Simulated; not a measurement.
Reactions of `CO[Si](O)(Cl)Cl`.

Program: an electronic-structure code. Geometries: PBE0-D4/def2-TZVP. ΔE: electronic, gas phase. CBS: MP2 limit from def2 TZ/QZ plus the TZ coupled-cluster correction, frozen cores. This one scheme is used for every species. Triplets are unrestricted, without spin–orbit coupling. For Br outer-core shells are correlated without core-valence functions, which leaves a few kJ/mol of doubt a bond. Scalar relativity is left out up to krypton. One conformer a species, not always the lowest.

(1) Order these by ΔE at CCSD(T)/CBS, lowest first. (Estimate.)
A. `CO[Si](O)(Cl)Cl` + H₂ → `O[SiH](Cl)Cl` + CH₃OH
B. `CO[Si](O)(Cl)Cl` → `O[SiH](Cl)Cl` + `C=O`
C. `CO[Si](O)(Cl)Cl` + `FCBr` → `CO[Si](O)(Cl)Br` + `FCCl`
D. `CO[Si](O)(Cl)Cl` + `CC(F)S` → `O[Si](F)(Cl)Cl` + `COC(C)S`
E. `CO[Si](O)(Cl)Cl` + `C[SiH2]O` → `O[SiH2]C[Si](O)(Cl)Cl` + CH₃OH
F. `CO[Si](O)(Cl)Cl` + `CO[Si](F)(F)S` → `CO[Si](F)(F)S[Si](Cl)(Cl)OC` + H₂O
G. `CO[Si](O)(Cl)Cl` → `[CH2]` (triplet) + `O[Si](O)(Cl)Cl`

Largest T1 diagnostic: 0.015, for `C=O`.

Results:

(1) D (-0.51 eV), C (+0.07 eV), F (+0.45 eV), E (+0.87 eV), A (+0.99 eV), B (+2.29 eV), G (+3.98 eV).

Wall times of runs on species here: PBE0-D4/def2-TZVP vibrational analysis (13 runs), 0.15 s to 4.9 min each. They ran on 2 to 4 threads of various AMD EPYC, Arm Neoverse and Intel Xeon processors (where recorded). Some shared hosts; development build.
